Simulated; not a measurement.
Reaction (ligand exchange at a Ti–Cl bond): `[F][Ti]([Cl])([Cl])[SeH]` + CH₃OH → `C[O][Ti]([F])([Cl])[SeH]` + HCl

Gas-phase electronic energies from the program, PBE0-D4/def2-TZVP geometries. CCSD(T)/CBS adds triple-zeta CCSD(T) − MP2 to the extrapolated MP2 energy (def2 sets, frozen cores). This one scheme is used for every species. Functionals use def2-TZVPP. B3LYP here is the variant with VWN-RPA as its local correlation; programs differ in this. For Se, Ti outer-core shells are correlated without core-valence functions, which leaves a few kJ/mol of doubt a bond. Scalar relativity is left out up to krypton. One conformer a species, not always the lowest.

`[F][Ti]([Cl])([Cl])[SeH]`:

Z-matrix (Å, degrees):
```
Ti
Cl 1 2.176
Cl 1 2.176 2 109.5
F 1 1.731 2 112.2 3 125.2
Se 1 2.395 2 109.3 3 -119.7
H 5 1.474 1 88.6 2 59.9
```

CH₃OH:

```xyz
6

C     0.311    0.123   -0.124
O    -1.088    0.054    0.029
H     0.516    0.935   -0.822
H     0.731   -0.800   -0.542
H     0.824    0.346    0.820
H    -1.294   -0.657    0.639
```

`C[O][Ti]([F])([Cl])[SeH]`:

Cartesian coordinates in Å:
```
C 1.201 1.549 -0.451
O 0.301 0.533 -0.130
Ti -0.946 -0.631 0.134
F -2.214 -0.031 1.189
Cl -1.823 -1.271 -1.780
Se 0.225 -2.459 1.197
H 1.273 1.647 -1.537
H 0.861 2.494 -0.021
H 2.184 1.301 -0.045
H -1.062 -3.132 1.443
```

HCl:

Z-matrix (Å, degrees):
```
Cl
H 1 1.279
```

```csv
level,ΔE (kJ/mol)
r2SCAN-D4,-3.7
B3LYP-D4,-8.5
```

Problem. What does CCSD(T)/CBS give? (Best estimate.)

Solution. The program gave: -7.0 kJ/mol. The listed levels differ from it by 3.3, -1.5 kJ/mol.

Largest T1 diagnostic among the species: 0.024, so the coupled-cluster value is less sure than usual.

CCSD(T)/CBS has its own doubt, a few kJ/mol and more with outer-core shells, so smaller differences from it don't rank the levels.

Wall-clock times of runs on species here (2 to 10 atoms): PBE0-D4/def2-TZVPP single point (4 runs), 0.2 to 4.4 s each on 2 to 4 threads, plus one NVIDIA H100 GPU for one of the runs; PBE0-D4/def2-TZVP vibrational analysis (3 runs), 1.5 s to 2 min each on 2 to 4 threads. They ran on AMD EPYC 7R13 or Arm Neoverse V2 (where recorded). Some hosts and some GPUs were shared with other jobs. The program was a development build.
